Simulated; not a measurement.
Dispersion coefficients C6 (hartree bohr^6) between ground-configuration atoms and ions, from the Casimir-Polder integral (3/pi) of alpha_A(iw) alpha_B(iw). Method: scalar-relativistic Kohn-Sham, LDA (Slater exchange, Perdew-Wang correlation), spin-polarised, spherical densities, finite nucleus; open shells are filled with parallel spins first (spin-orbit coupling, left out, can overturn this in heavy ions); Fermi nuclear charge, rms radius of each element as measured or else 0.836 A^(1/3) + 0.57 fm; computed with a radial shooting solver on a logarithmic mesh with Libxc functionals. Response by self-consistent Sternheimer equations with the Hartree and adiabatic LDA kernel, the relativistic mass of each level held fixed and spin-orbit coupling left out. For heavy and open-shell atoms this level of theory can miss by tens of per cent.

| C6 | Tb2+ | Pr+ | Ac | Si |
|---|---|---|---|---|
| Tb2+ | 48.67 |  |  |  |
| Pr+ | 159.5 | 829.1 |  |  |
| Ac | 305.6 | 1666 | 3362 |  |
| Si | 108.2 | 516.9 | 1037 | 343.2 |

Static polarisabilities (bohr^3): Tb2+ ([Xe] 4f9) 9.809, Pr+ ([Xe] 4f3 6s1) 91.10, Ac ([Rn] 6d1 7s2) 183.3, Si ([Ne] 3s2 3p2) 41.93. The combination rule 2 Ca Cb / ((alpha_b/alpha_a) Ca + (alpha_a/alpha_b) Cb) gives 115.9 for Si-Tb2+, against 108.2 from the integral.

Run times: 4 timed runs behind this needed 0.97 to 4.7 s of wall time each, on one thread (processor not recorded).
